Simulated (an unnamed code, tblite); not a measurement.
Cost and result up the ladder for NbCp2(NCO)2 (C₁₂H₁₀N₂NbO₂) (27 atoms). Charge 0, multiplicity 2. Geometry: PBE-D4/def2-SVP.

```xyz
27

Nb    0.026    0.056    0.012
C    -1.248   -1.666    1.082
C    -1.794   -0.412    1.500
C    -0.802    0.234    2.311
C     0.334   -0.611    2.386
C     0.083   -1.780    1.610
H    -1.776   -2.426    0.498
H    -2.794   -0.024    1.274
H    -0.888    1.232    2.754
H     1.277   -0.368    2.888
H     0.772   -2.621    1.468
C    -0.302   -1.610   -1.688
C     1.033   -1.116   -1.815
C     0.939    0.255   -2.235
C    -0.436    0.589   -2.367
C    -1.213   -0.547   -2.009
H    -0.576   -2.639   -1.430
H     1.960   -1.678   -1.650
H     1.781    0.939   -2.387
H    -0.830    1.579   -2.622
H    -2.309   -0.603   -1.996
N    -0.558    2.019    0.078
C    -0.735    3.214    0.160
O    -0.944    4.387    0.233
N     1.921    0.706    0.438
C     3.001    1.211    0.648
O     4.078    1.682    0.860
```

The unnamed code on 2 threads of AMD EPYC 7R13 on a shared host and a share (18 GiB) of an NVIDIA H100 80GB HBM3; xTB runs through tblite. Times are rough, summed over both states, and most runs start from the orbitals of an earlier one. PBE0-D4/def2-TZVP serves as the yardstick here, not as an exact answer. The other state is a singlet.

In the def2 sets Nb takes a core potential; there is no spin–orbit coupling. The xTB rows come from tblite. LC-ωPBE has ω = 0.4 bohr⁻¹. Single mean-field runs in def2-TZVP are fitted with def2-universal-jkfit. No other spin state of charge 0 was run.

Raw xTB energies of ions are shifted by several eV, and xTB has no spin-polarisation term.

| level | functions | wall time | vertical IE (eV) | difference from PBE0-D4/def2-TZVP (eV) |
| --- | --- | --- | --- | --- |
| GFN1-xTB | 93 | – | 12.40 | 5.89 |
| GFN2-xTB | 83 | – | 11.16 | 4.65 |
| PBE-D4/def2-TZVP (with forces) | 596 | 18 s | 6.23 | -0.28 |
| LC-ωPBE/def2-TZVP | 596 | 20 s | 6.85 | 0.34 |
| PBE0-D4/def2-TZVP (with forces) | 596 | 23 s | 6.51 | 0.00 |
